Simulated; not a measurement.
Bi, 83 electrons, occupied as [Hg] 6p3 (the NIST ground configuration). Calculated with a radial shooting solver on a logarithmic mesh with Libxc functionals: Dirac Kohn-Sham, LDA (Slater exchange, Perdew-Zunger correlation), spin-unpolarised, spherical densities, finite nucleus; open shells are shared between the two j in proportion to 2j + 1; Fermi nuclear charge, rms radius 5.5211 fm.

X-ray form factor f0, the Fourier transform of the density (f0(0) = 83):

sin(theta)/lambda (1/angstrom),f0 (electrons)
0.05,81.680
0.1,78.400
0.15,74.335
0.2,70.184
0.25,66.187
0.3,62.404
0.4,55.545
0.5,49.662
0.6,44.694
0.8,36.852
1,30.778
1.25,24.811
1.5,20.456
2,15.526

Time and hardware: the calculation behind this needed 0.21 s of wall time on one thread (processor not recorded).
